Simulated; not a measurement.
Values are calculated unless marked as measured or tabulated.
Neutral mendelevium: order these configurations by energy. Level of theory: scalar-relativistic Kohn-Sham, PBEsol, spin-polarised, spherical densities, finite nucleus; Fermi nuclear charge, rms radius of each element as measured or else 0.836 A^(1/3) + 0.57 fm (a radial shooting solver on a logarithmic mesh with Libxc functionals). Open shells are filled with parallel spins first. [Rn] 5f12 6d1 7s2; [Rn] 5f12 7s2 7p1; [Rn] 5f13 6d1 7s1; [Rn] 5f13 7s1 7p1; [Rn] 5f13 7s2; [Rn] 5f14 7s1.

Answer. From the lowest, in eV above it: [Rn] 5f13 7s2 0.000; [Rn] 5f14 7s1 0.512; [Rn] 5f13 7s1 7p1 2.950; [Rn] 5f13 6d1 7s1 3.107; [Rn] 5f12 6d1 7s2 6.417; [Rn] 5f12 7s2 7p1 7.346.

Run times: 6 timed runs behind this took 0.3 to 3.9 s of wall time each (median 0.33 s), on one thread (processor not recorded).
